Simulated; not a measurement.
Consider the formal hydrolysis of the In–N bond: `CC(C)[NH][InH][Cl]` + H₂O → `[OH][InH][Cl]` + `CC(C)N`.

Gas-phase electronic energies from the program, PBE0-D4/def2-TZVP geometries. CBS: MP2 limit from def2 TZ/QZ plus the TZ coupled-cluster correction, frozen cores. This one scheme is used for every species. DFT in def2-TZVPP. B3LYP here is the variant with VWN-RPA as its local correlation; programs differ in this. def2 core potentials past Kr. For In outer-core shells are correlated without core-valence functions, which leaves a few kJ/mol of doubt a bond. Each species was taken in one conformer, which may not be the lowest.

```csv
level,ΔE (kcal/mol)
B3LYP-D4,-4.3
PBE,-6.0
HF/def2-TZVPP,-7.9
MP2/def2-QZVPP,-1.5
```

Q: What does CCSD(T)/CBS give? (Estimate.)

A: Computed: -2.2 kcal/mol. The listed levels differ from it by -2.1, -3.8, -5.7, 0.7 kcal/mol.

Largest T1 diagnostic among the species: 0.015.

The D4 term adds +2.7 kcal/mol with B3LYP and +1.6 kcal/mol with PBE0; it sums over pairs of atoms, weighted by their polarisabilities, and B3LYP, whose exchange is more repulsive, gets the larger term. From PBE to PBE0 (25 % exact exchange), in def2-TZVPP and without D4, ΔE moves by +0.7 kcal/mol. In def2-TZVPP, CCSD(T) changes the Hartree–Fock value by +5.2 kcal/mol (the triples alone add +0.6 kcal/mol) and MP2 changes it by +6.1 kcal/mol.

CCSD(T)/CBS has its own doubt, a few kJ/mol and more with outer-core shells, so smaller differences from it don't rank the levels.

Wall-clock times of runs on species here (3 to 13 atoms): CCSD(T)/def2-QZVPP single point, 1.4 s on 2 threads; PBE0-D4/def2-TZVP vibrational analysis (3 runs), 0.8 s to 1.7 min each on 2 to 4 threads. The processor was Arm Neoverse V2 (where recorded). Some hosts were shared, and the program was a development build.
